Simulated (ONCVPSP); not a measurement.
**PBE ONCV dataset for germanium, scalar-relativistic all-electron reference.**

Ge, optimised norm-conserving Vanderbilt (ONCV), made with ONCVPSP 4.0.1 (PBE, scalar-relativistic). Core [Ar] 3d10, reference 4s2 4p1 (charge +1). Waves: 4s: rc 1.30 bohr, ncon 4, nbas 7, qcut 5.2 1/bohr, 2 projectors, debl 3.5 Ha; 4p: rc 1.90 bohr, ncon 4, nbas 9, qcut 3.9 1/bohr, 1 projector; d scattering state at 0.28 Ha: rc 1.65 bohr, ncon 3, nbas 7, qcut 6.4 1/bohr, 1 projector. Local part: polynomial inside 0.85 bohr (lpopt 5, dvloc0 6 Ha). Core correction: none.

All-electron outer shells of the reference configuration (PBE, scalar-relativistic, ld1.x):

| shell | level (eV) | outermost node (bohr) | outermost maximum (bohr) |
| --- | --- | --- | --- |
| 3p | -124.65 | 0.23 | 0.54 |
| 3d | -38.32 | – | 0.50 |
| 4s | -19.86 | 0.77 | 1.71 |
| 4p | -11.24 | 0.82 | 2.08 |

Task: Does this generation succeed?

Result: No. ONCVPSP 4.0.1 stopped with "optimize: ERROR ps0norm > uunorm, code will stop": the continuity conditions at rc already need more norm inside rc than the all-electron wave has, so norm conservation cannot be met. It happened in the s channel.

Cost: the ONCVPSP run behind this lasted 0.24 s of wall time on one thread (processor not recorded).
